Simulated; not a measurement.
Program: an electronic-structure code. Geometries: PBE0-D4/def2-TZVP. ΔE: electronic, gas phase. CBS: MP2 limit from def2 TZ/QZ plus the TZ coupled-cluster correction, frozen cores. This one scheme is used for every species. Functionals use def2-TZVPP. B3LYP here is the variant with VWN-RPA as its local correlation; programs differ in this. HSE06 is defined as in plane-wave codes. Each species was taken in one conformer, which may not be the lowest.

`CN1C[SiH]1O` + H₂ → `CN1C[SiH2]1` + H₂O  (hydrogenolysis of the Si–O bond)

| level | ΔE (kJ/mol) | difference from CCSD(T)/CBS |
| --- | --- | --- |
| LDA (SPW92) | 86.8 | 0.4 |
| PBE-D4 | 82.9 | -3.5 |
| revPBE-D4 | 83.6 | -2.8 |
| BLYP-D4 | 90.0 | 3.6 |
| r2SCAN-D4 | 93.3 | 6.9 |
| B97M-V | 90.5 | 4.1 |
| PBE0-D4 | 83.0 | -3.4 |
| B3LYP-D4 | 89.9 | 3.5 |
| r2SCANh-D4 | 92.5 | 6.1 |
| r2SCAN0-D4 | 91.4 | 5.0 |
| HSE06-D4 | 82.8 | -3.6 |
| BHLYP-D4 | 91.5 | 5.1 |
| CAM-B3LYP-D4 | 92.1 | 5.7 |
| ωB97M-V | 90.5 | 4.1 |
| B2PLYP | 89.3 | 2.9 |
| PBE-QIDH | 86.9 | 0.5 |
| PBE | 80.1 | -6.3 |
| revPBE | 77.2 | -9.2 |
| BLYP | 84.5 | -1.9 |
| r2SCAN | 92.5 | 6.1 |
| PBE0 | 80.6 | -5.8 |
| B3LYP | 85.5 | -0.9 |
| r2SCANh | 91.6 | 5.2 |
| r2SCAN0 | 90.5 | 4.1 |
| HSE06 | 80.5 | -5.9 |
| BHLYP | 88.0 | 1.6 |
| CAM-B3LYP | 89.6 | 3.2 |
| RPA@PBE/def2-TZVPP | 82.5 | -3.9 |
| HF/def2-SVP | 71.0 | -15.4 |
| MP2/def2-SVP | 81.1 | -5.3 |
| CCSD/def2-SVP | 71.5 | -14.9 |
| CCSD(T)/def2-SVP | 72.6 | -13.8 |
| HF/def2-TZVPP | 85.8 | -0.6 |
| SCS-MP2/def2-TZVPP | 90.7 | 4.3 |
| CCSD/def2-TZVPP | 85.1 | -1.3 |
| CCSD(T)/def2-TZVPP | 86.6 | 0.2 |
| HF/def2-QZVPP | 86.2 | -0.2 |
| SCS-MP2/def2-QZVPP | 90.8 | 4.4 |
| MP2/CBS(def2) | 92.8 | 6.4 |
| CCSD/CBS(def2) | 85.0 | -1.4 |
| CCSD(T)/CBS | 86.4 | 0 |

Largest T1 diagnostic among the species: 0.012.

The D4 term adds +4.3 kJ/mol with B3LYP and +2.4 kJ/mol with PBE0; it sums over pairs of atoms, weighted by their polarisabilities, and B3LYP, whose exchange is more repulsive, gets the larger term. At CCSD(T), def2-SVP lies −13.8 kJ/mol from the extrapolated value and def2-TZVPP +0.2 kJ/mol. Leaving LDA and LC-ωPBE aside and taking each functional with its dispersion term where it has one, the values spread over 10.5 kJ/mol, from HSE06-D4 to r2SCAN-D4. LDA lies +6.6 kJ/mol from PBE without D4.

CCSD(T)/CBS has its own doubt, a few kJ/mol and more with outer-core shells, so smaller differences from it don't rank the levels.

Wall-clock times of runs on species here (2 to 12 atoms): BLYP-D4/def2-TZVPP single point (4 runs), 0.1 to 2.5 s each; PBE0-D4/def2-TZVPP single point (4 runs), 0.05 to 3.1 s each; r2SCAN0-D4/def2-TZVPP single point (4 runs), 0.15 to 4.7 s each; B3LYP-D4/def2-TZVPP single point (4 runs), 0.1 to 5.5 s each; wB97M-V/def2-TZVPP single point (4 runs), 0.15 to 11 s each; PBE0-D4/def2-TZVP vibrational analysis (4 runs), 0.15 s to 2.8 min each. They ran on 2 to 4 threads of Intel Xeon 6985P-C or Intel Xeon at 2.8 GHz (where recorded). Some hosts were shared, and the program was a development build.
